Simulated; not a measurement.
Values are calculated unless marked as measured or tabulated.
S VIII, configuration [He] 2s2 2p4 3d1 (not the ground configuration).

Code: a radial shooting solver on a logarithmic mesh with Libxc functionals. Model: scalar-relativistic Kohn-Sham, PBE, spin-unpolarised, spherical densities, finite nucleus; Fermi nuclear charge, rms radius 3.2611 fm.

Energy parts (hartree):
part                      energy
total                 -370.02806
kinetic                371.73187
electron-nucleus      -824.11048
Hartree                102.41425
exchange-correlation   -20.06369

Orbitals (lengths in bohr, moments of r in powers of bohr; <r^-3> diverges for s and p1/2):
[
 {"orbital": "1s", "occ.": "2", "eigenvalue (hartree)": "-96.28881", "<r^-3>": "-", "<1/r>": "15.68", "<r^4>": "0.0004073"},
 {"orbital": "2s", "occ.": "2", "eigenvalue (hartree)": "-14.11694", "<r^-3>": "-", "<1/r>": "3.247", "<r^4>": "0.1025"},
 {"orbital": "2p", "occ.": "4", "eigenvalue (hartree)": "-12.28225", "<r^-3>": "94.72", "<1/r>": "3.164", "<r^4>": "0.08414"},
 {"orbital": "3d", "occ.": "1", "eigenvalue (hartree)": "-3.42917", "<r^-3>": "1.967", "<1/r>": "0.9934", "<r^4>": "4.754"}
]

The highest occupied level is 3d at -93.313 eV. The density falls to 0.001 e/bohr^3 at r = 2.36 bohr. The electron density at the nucleus is 2968 e/bohr^3 (large components only). Summed over all electrons, <r^2> = 3.001 bohr^2, which gives a Langevin (diamagnetic) susceptibility term of -2.38 x 10^-6 cm^3/mol.

Cost: the run behind this took 0.05 s of wall time on one thread (processor not recorded).
